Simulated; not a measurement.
## Energy profile

The step: CH₅ClGaN ([CH3][Ga]([NH2])[Cl]) → CH₂ClGa ([CH2][Ga][Cl]) + NH₃ (still joined by a long Ga–N bond); bonds formed: N2–H4; bonds broken: C3–H4; bonds weakened to dative contacts: Ga1–N2 (atoms numbered as in the saddle structure below).

Ga1  (-0.432, 0.705, 0.674)
N2  (1.272, -0.181, 0.017)
C3  (-1.224, -0.371, -0.671)
H4  (0.273, -0.725, -0.534)
Cl5  (-0.231, 1.678, 2.565)
H6  (1.979, 0.303, -0.523)
H7  (1.736, -0.818, 0.653)
H8  (-1.131, 0.145, -1.636)
H9  (-2.242, -0.736, -0.545)
(Å)

Electronic energies by CCSD(T) at an estimated basis limit (MP2 extrapolated from triple and quadruple zeta, plus CCSD(T) − MP2 in triple zeta), on PBE0-D4/def2-TZVP structures; CH$_{5}$ClGaN, closed shell; no counterpoise correction. Program: an electronic-structure code. Basis: def2-TZVPP and def2-QZVPP. Cores are frozen in the correlated methods. Filled d shells of the heavier atoms are correlated. The def2 sets are not built for correlating such inner shells, so the correlated values are less sure here. Extrapolation: Hartree–Fock as exp(−7.88 √X), correlation as X^−2.97.

Problem. Give the profile in kcal/mol, counted from the start structure. (Judge from chemistry; the value comes from the calculation.)

Solution. Computed:
| point | kcal/mol |
| --- | --- |
| start structure | 0.00 |
| saddle | 71.09 |
| end structure | 48.28 |
| separated: CH$_{2}$ClGa (linked as [CH2][Ga][Cl]; Ga1, C3, Cl5, H8, H9; singlet) + NH$_{3}$ (N2, H4, H6, H7; singlet) | 74.27 |

The T1 diagnostic stays at or below 0.016. The restricted Hartree–Fock reference is unstable towards an unrestricted one at one or more of these structures.

For scale, one of the runs: CCSD(T)/def2-TZVPP, 222 basis functions, launched by `dft run in.yaml --threads 4 --pin off --events-out ev --progress --plain --max-ram 9574MiB`. Hardware: 4 CPU threads of an Arm Neoverse N1, shared host. Wall time 3 min; peak host memory 3.5 GiB.
